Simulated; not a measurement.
Polarisabilities and homonuclear dispersion coefficients (atomic units). All-electron calculation, scalar-relativistic Kohn-Sham, LB94 model potential, spin-polarised, spherical densities, finite nucleus; open shells are filled with parallel spins first (spin-orbit coupling, left out, can overturn this in heavy ions); Fermi nuclear charge, rms radius of each element as measured or else 0.836 A^(1/3) + 0.57 fm. Program: a radial shooting solver on a logarithmic mesh with Libxc functionals. Response by self-consistent Sternheimer equations with the Hartree and adiabatic LDA kernel, the relativistic mass of each level held fixed and spin-orbit coupling left out. For heavy and open-shell atoms this level of theory can miss by tens of per cent. "Uncoupled" leaves out the induced potential. Quadrupole and octupole values are given only where no p, d or f shell is open.

species      configuration  alpha1 (bohr^3)  alpha1, uncoupled  alpha2 (bohr^5)  alpha3 (bohr^7)     C6     C8  recommended alpha1
Hg3+         [Xe] 4f14 5d9            5.568              8.966                -                -  32.65      -                   -
Ga       [Ar] 3d10 4s2 4p1            42.20              58.93                -                -  313.6      -            50 +/- 3
Tl3+        [Xe] 4f14 5d10            5.243              8.557            20.37            73.93  30.82  438.4                   -
Hf+      [Xe] 4f14 5d1 6s2            42.59              77.00                -                -  394.6      -                   -
Sb3+         [Kr] 4d10 5s2            9.200              17.21            24.39            129.9  42.96  686.1                   -
Sr+               [Kr] 5s1            67.65              86.87             3825            10880  521.9  44400                   -
In       [Kr] 4d10 5s2 5p1            50.82              76.74                -                -  467.2      -            65 +/- 4
Tb+           [Xe] 4f9 6s1            53.71              79.65                -                -  416.9      -                   -
Sc            [Ar] 3d1 4s2            96.58              177.1                -                -   1075      -           97 +/- 10
Db       [Rn] 5f14 6d3 7s2            59.37              117.6                -                -  724.0      -            42 +/- 4

Recommended values: Schwerdtfeger and Nagle, table of static dipole polarisabilities (2023 update), measured or computed.

Timing: 10 timed runs behind this needed 1.3 to 4.6 s of wall time each (median 2.7 s), on one thread (processor not recorded).
